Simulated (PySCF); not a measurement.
Isomers of C5H8O2. Computed with PySCF 2.14.0, PBE0-D3(BJ)/def2-SVP geometry optimisation, gas phase. One conformer each; no zero-point energy, no entropy. No frequencies were run at this level. Point groups hold within 0.08 Å.

Question: Order them by energy at this level, lowest first, and give relative energies in kcal/mol.
A. `[CH2:1]=[CH:2][C@H:3]([CH3:4])[C:5](=[O:6])[OH:7]` with C1–C2–C3–C4 -122°, C2–C3–C5–O6 81°, C3–C5–O7–H 177°
B. `[CH2:1]=[CH:2][CH2:3][O:4][C:5]([CH3:6])=[O:7]` with C1–C2–C3–O4 117°, C2–C3–O4–C5 -87°, C3–O4–C5–C6 177° (allyl acetate)

Answer: A (0.0), B (8.9).

As drawn, the lower has an O–H bond, which the higher lacks.

```csv
SMILES,E (Eh),E rel (kcal/mol),dipole (D),point group,"A, B, C (MHz)"
C=C[C@H](C)C(=O)O,-345.15531,0.0,1.41,C1,"3569, 2080, 1628"
C=CCOC(C)=O,-345.14112,8.9,1.55,C1,"5503, 1644, 1464"
```

Q: How do the relative energies change in single points at PBE0/pcSseg-1 (no added dispersion term) on the same geometries?

A: 
| SMILES | PBE0-D3(BJ)/def2-SVP (kcal/mol) | PBE0/pcSseg-1 (kcal/mol) | shift |
| --- | --- | --- | --- |
| C=C[C@H](C)C(=O)O | 0.0 | 0.0 | 0.0 |
| C=CCOC(C)=O | 8.9 | 7.9 | -1.0 |

Each column counts from its own lowest isomer. The order is unchanged; the largest shift is 1.0 kcal/mol.

Wall-clock times with 15 atoms in the input: PBE0/pcSseg-1 NMR shielding (2 runs), 16 to 17 s each; PBE0-D3(BJ)/def2-SVP geometry optimisation (2 runs), 65 to 68 s each. They ran on one thread (processor not recorded). The times give a sense of scale, and aren't a controlled comparison.
